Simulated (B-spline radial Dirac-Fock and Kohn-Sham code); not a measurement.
# Energy-loss ionisation edge M1 of Fr

System: the free francium atom, configuration [Rn] 7s1. Level of theory: the first Born approximation with generalised oscillator strengths from a Dirac-Hartree-Slater potential (longitudinal and transverse terms; continuum final states only, so no white lines or fine structure); a radial finite-basis atomic code. The edge is taken at 4652.0 eV (tabulated value).

Partial cross sections σ(β, Δ) in barn, integrated over a window Δ above the edge and up to the collection semi-angle β, for parallel illumination:

| E₀ (kV) | β (mrad) | Δ = 25 eV | Δ = 50 eV | Δ = 100 eV | Δ = 200 eV | Δ = 300 eV |
| --- | --- | --- | --- | --- | --- | --- |
| 60 | 10 | 0.0554 | 0.109 | 0.213 | 0.406 | 0.584 |
| 60 | 20 | 0.208 | 0.408 | 0.797 | 1.52 | 2.19 |
| 60 | 50 | 0.946 | 1.85 | 3.61 | 6.92 | 10.0 |
| 60 | 100 | 2.29 | 4.41 | 8.52 | 16.3 | 23.6 |
| 80 | 5 | 0.0191 | 0.0376 | 0.0736 | 0.141 | 0.202 |
| 80 | 20 | 0.267 | 0.526 | 1.03 | 1.97 | 2.84 |
| 100 | 100 | 2.36 | 4.51 | 8.67 | 16.6 | 24.0 |
| 120 | 10 | ? | ? | ? | ? | ? |
| 120 | 20 | 0.368 | 0.725 | 1.42 | 2.73 | 3.94 |
| 120 | 50 | 1.19 | 2.32 | 4.53 | 8.73 | 12.7 |
| 200 | 5 | 0.0525 | 0.104 | 0.204 | 0.390 | 0.561 |
| 200 | 10 | 0.188 | 0.372 | 0.729 | 1.40 | 2.02 |
| 300 | 5 | 0.0887 | 0.176 | 0.344 | 0.660 | 0.950 |
| 300 | 50 | 1.41 | 2.73 | 5.29 | 10.2 | 14.8 |

Problem. Give the row for 120 kV and 10 mrad.

Solution. 0.112 b for 25 eV, 0.220 b for 50 eV, 0.432 b for 100 eV, 0.828 b for 200 eV, 1.19 b for 300 eV.

Values without a named source are computed, but for edge energies of neutral atoms, which are taken from tables.
